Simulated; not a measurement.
Spin polarisation of the 4f9 shell in Tb+. Start: [Xe] 4f(up 4.5, down 4.5) 6s(up 0.5, down 0.5); electrons of 4f are moved from spin down to spin up, other shells keep equal spins. Method: non-relativistic Kohn-Sham, r2SCAN, spin-polarised, spherical densities, point nucleus; meta-GGA in the generalised Kohn-Sham scheme; computed with a radial shooting solver on a logarithmic mesh with Libxc functionals. Estimate the energy gained and the exchange splitting at a moment of 5 Bohr magnetons.

Answer. At moment 5 the spin-polarisation energy is -6.390 eV and the 4f exchange splitting 5.102 eV, that is 1.020 eV per Bohr magneton; E = -I m^2/4 would give I = 1.022 eV.

Run times: of two timed runs behind this, the shorter needed 0.31 s of wall time and the longer 0.41 s, on one thread (processor not recorded).
